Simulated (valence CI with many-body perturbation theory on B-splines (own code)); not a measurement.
**E1 line list for Fr LXXXII**

Method: valence CI with perturbative core correlation (CI+MBPT): four valence electrons over a frozen Dirac-Fock core [He], a basis of 11 s, 11 p, 9 d, 7 f, 5 g, 2 h, 1 i functions for each j, with the one-electron correlation potential Σ1, the two-electron term Σ2, the three-electron term Σ3, Breit, model QED; selected CI, second order for the rest (own B-spline code, finite nucleus).

No measured spectrum was set against this ion. As an estimate, large intervals hold to a few tenths of a per cent, small ones and those within an open d or f shell to about a per cent. Among the levels kept, up to 280 cm⁻¹ of a level comes from second order outside the variational space, and about a tenth of that is noise between levels of different J, which matters for small intervals.

Lines 201 to 250 of 257 in falling wavelength, among levels below 20074 eV, chosen from the strongest by gf and those to the six lowest levels. Wavelengths and rates use the calculated energies. Electric multipoles are in the length gauge, E1 and E2 with the static RPA response of the core. Weak lines are less certain than strong ones. Lines between different terms over intervals too small for the method are left out, as are lines whose strength nearly cancels. The highest levels of a list are the least certain.

Levels are named by their leading jj configuration (3d3/2^4 stands for four electrons in 3d with j = 3/2), which in mixed levels can hold well under half, so a name can repeat and another be missing. Letters in brackets count levels of one name in rising energy.

| λ vac (nm) | Upper | Lower | A (s⁻¹) | S (a.u.) |
| --- | --- | --- | --- | --- |
| 0.07755 | (2s 2p1/2 2p3/2 3p1/2) J=0 | (2s^2 2p1/2 2p3/2) J=1 | 1.02e+15 | 2.35e-04 |
| 0.07755 | (2s 2p1/2 2p3/2 3p1/2) J=1 [b] | (2s^2 2p1/2 2p3/2) J=1 | 6.36e+14 | 4.39e-04 |
| 0.07754 | (2s 2p1/2 2p3/2 3p1/2) J=2 [c] | (2s^2 2p1/2 2p3/2) J=1 | 1.75e+14 | 2.01e-04 |
| 0.07741 | (2s^2 2p3/2 3p3/2) J=2 | (2s 2p1/2^2 2p3/2) J=1 | 4.95e+12 | 5.67e-06 |
| 0.07730 | (2s 2p1/2 2p3/2 3p1/2) J=1 [c] | (2s^2 2p1/2 2p3/2) J=2 | 5.74e+14 | 3.93e-04 |
| 0.07725 | (2s^2 2p3/2 3p3/2) J=0 | (2s 2p1/2^2 2p3/2) J=1 | 8.79e+12 | 2.00e-06 |
| 0.07722 | (2s 2p1/2 2p3/2 3p1/2) J=1 [c] | (2s^2 2p1/2 2p3/2) J=1 | 1.05e+14 | 7.16e-05 |
| 0.07707 | (2s^2 2p3/2 3p3/2) J=3 | (2s 2p1/2^2 2p3/2) J=2 | 8.38e+12 | 1.33e-05 |
| 0.07689 | (2s^2 2p3/2 3p3/2) J=2 | (2s 2p1/2^2 2p3/2) J=2 | 4.37e+12 | 4.90e-06 |
| 0.07622 | (2p1/2^2 2p3/2 3s) J=2 | (2s^2 2p1/2 2p3/2) J=1 | 2.35e+12 | 2.56e-06 |
| 0.07585 | (2s 2p1/2 2p3/2 3d3/2) J=2 [a] | (2s 2p1/2^2 2p3/2) J=1 | 2.36e+13 | 2.54e-05 |
| 0.07583 | (2s 2p1/2 2p3/2 3d3/2) J=1 [a] | (2s 2p1/2^2 2p3/2) J=1 | 7.45e+12 | 4.81e-06 |
| 0.07581 | (2s 2p1/2 2p3/2 3d3/2) J=0 [a] | (2s 2p1/2^2 2p3/2) J=1 | 1.14e+13 | 2.46e-06 |
| 0.07550 | (2s 2p1/2 2p3/2 3d3/2) J=1 [b] | (2s 2p1/2^2 2p3/2) J=1 | 4.54e+12 | 2.89e-06 |
| 0.07534 | (2s 2p1/2 2p3/2 3d3/2) J=2 [a] | (2s 2p1/2^2 2p3/2) J=2 | 5.97e+14 | 6.30e-04 |
| 0.07532 | (2s 2p1/2 2p3/2 3d3/2) J=1 [a] | (2s 2p1/2^2 2p3/2) J=2 | 2.07e+14 | 1.31e-04 |
| 0.07529 | (2s 2p1/2 2p3/2 3d3/2) J=3 [a] | (2s 2p1/2^2 2p3/2) J=2 | 7.72e+14 | 1.14e-03 |
| 0.07518 | (2s 2p1/2 2p3/2 3d3/2) J=1 [c] | (2s 2p1/2^2 2p3/2) J=1 | 4.96e+14 | 3.12e-04 |
| 0.07509 | (2s 2p1/2 2p3/2 3d3/2) J=3 [b] | (2s 2p1/2^2 2p3/2) J=2 | 3.17e+15 | 4.64e-03 |
| 0.07509 | (2s 2p1/2 2p3/2 3d3/2) J=2 [d] | (2s 2p1/2^2 2p3/2) J=1 | 3.88e+15 | 4.06e-03 |
| 0.07509 | (2s 2p1/2 2p3/2 3d3/2) J=1 [d] | (2s 2p1/2^2 2p3/2) J=1 | 3.50e+15 | 2.19e-03 |
| 0.07505 | (2s 2p1/2 2p3/2 3d3/2) J=2 [b] | (2s 2p1/2^2 2p3/2) J=2 | 3.33e+15 | 3.48e-03 |
| 0.07504 | (2s 2p1/2 2p3/2 3d3/2) J=0 [b] | (2s 2p1/2^2 2p3/2) J=1 | 4.07e+15 | 8.48e-04 |
| 0.07500 | (2s 2p1/2 2p3/2 3d3/2) J=1 [b] | (2s 2p1/2^2 2p3/2) J=2 | 3.67e+15 | 2.29e-03 |
| 0.07496 | (2s^2 2p1/2 3d3/2) J=1 | (2s^2 2p1/2^2) J=0 | 4.03e+15 | 2.51e-03 |
| 0.07478 | (2s^2 2p3/2 3d3/2) J=2 | (2s^2 2p1/2 2p3/2) J=2 | 1.54e+15 | 1.59e-03 |
| 0.07474 | (2s^2 2p3/2 3d3/2) J=3 | (2s^2 2p1/2 2p3/2) J=2 | 3.01e+15 | 4.34e-03 |
| 0.07472 | (2s 2p1/2 2p3/2 3d3/2) J=3 [c] | (2s 2p1/2^2 2p3/2) J=2 | 5.08e+13 | 7.32e-05 |
| 0.07472 | (2s^2 2p3/2 3d3/2) J=1 | (2s^2 2p1/2 2p3/2) J=2 | 5.23e+14 | 3.23e-04 |
| 0.07471 | (2s^2 2p3/2 3d3/2) J=2 | (2s^2 2p1/2 2p3/2) J=1 | 1.52e+15 | 1.57e-03 |
| 0.07464 | (2s^2 2p3/2 3d3/2) J=1 | (2s^2 2p1/2 2p3/2) J=1 | 2.54e+15 | 1.56e-03 |
| 0.07460 | (2s^2 2p3/2 3d3/2) J=0 | (2s^2 2p1/2 2p3/2) J=1 | 3.08e+15 | 6.31e-04 |
| 0.07459 | (2s 2p1/2 2p3/2 3d3/2) J=1 [d] | (2s 2p1/2^2 2p3/2) J=2 | 6.76e+12 | 4.15e-06 |
| 0.07408 | (2s 2p1/2 2p3/2 3p3/2) J=3 [a] | (2s^2 2p1/2 2p3/2) J=2 | 5.12e+13 | 7.20e-05 |
| 0.07395 | (2s 2p1/2 2p3/2 3p3/2) J=1 [a] | (2s^2 2p1/2 2p3/2) J=1 | 5.88e+14 | 3.52e-04 |
| 0.07394 | (2s 2p1/2 2p3/2 3p3/2) J=2 [a] | (2s^2 2p1/2 2p3/2) J=2 | 1.04e+14 | 1.03e-04 |
| 0.07387 | (2s 2p1/2 2p3/2 3p3/2) J=2 [a] | (2s^2 2p1/2 2p3/2) J=1 | 4.03e+14 | 4.01e-04 |
| 0.07382 | (2s 2p1/2 2p3/2 3p3/2) J=2 [b] | (2s^2 2p1/2 2p3/2) J=2 | 3.05e+14 | 3.02e-04 |
| 0.07378 | (2s 2p1/2 2p3/2 3p3/2) J=0 [a] | (2s^2 2p1/2 2p3/2) J=1 | 9.18e+14 | 1.82e-04 |
| 0.07377 | (2s^2 2p3/2 3d5/2) J=2 | (2s^2 2p1/2 2p3/2) J=2 | 1.73e+14 | 1.72e-04 |
| 0.07376 | (2s 2p1/2 2p3/2 3p3/2) J=3 [b] | (2s^2 2p1/2 2p3/2) J=2 | 4.22e+14 | 5.85e-04 |
| 0.07374 | (2s 2p1/2 2p3/2 3p3/2) J=2 [b] | (2s^2 2p1/2 2p3/2) J=1 | 1.10e+14 | 1.09e-04 |
| 0.07374 | (2s 2p1/2^2 3p3/2) J=1 | (2s^2 2p1/2^2) J=0 | 9.21e+14 | 5.47e-04 |
| 0.07373 | (2s 2p1/2 2p3/2 3p3/2) J=1 [b] | (2s^2 2p1/2 2p3/2) J=2 | 9.36e+14 | 5.55e-04 |
| 0.07370 | (2s^2 2p3/2 3d5/2) J=2 | (2s^2 2p1/2 2p3/2) J=1 | 3.40e+12 | 3.36e-06 |
| 0.07369 | (2s^2 2p3/2 3d5/2) J=3 | (2s^2 2p1/2 2p3/2) J=2 | 1.21e+14 | 1.68e-04 |
| 0.07365 | (2s 2p1/2 2p3/2 3p3/2) J=1 [b] | (2s^2 2p1/2 2p3/2) J=1 | 2.00e+13 | 1.19e-05 |
| 0.07363 | (2s^2 2p3/2 3d5/2) J=1 | (2s^2 2p1/2 2p3/2) J=2 | 2.01e+13 | 1.19e-05 |
| 0.07344 | (2s 2p1/2 2p3/2 3p3/2) J=2 [c] | (2s^2 2p1/2 2p3/2) J=2 | 6.78e+13 | 6.63e-05 |
| 0.07342 | (2s 2p1/2 2p3/2 3p3/2) J=3 [c] | (2s^2 2p1/2 2p3/2) J=2 | 3.67e+14 | 5.02e-04 |

The calculation behind this took 3.3 min (wall time) on one thread of Arm Neoverse V2. The host was shared with other jobs, which can slow a run.
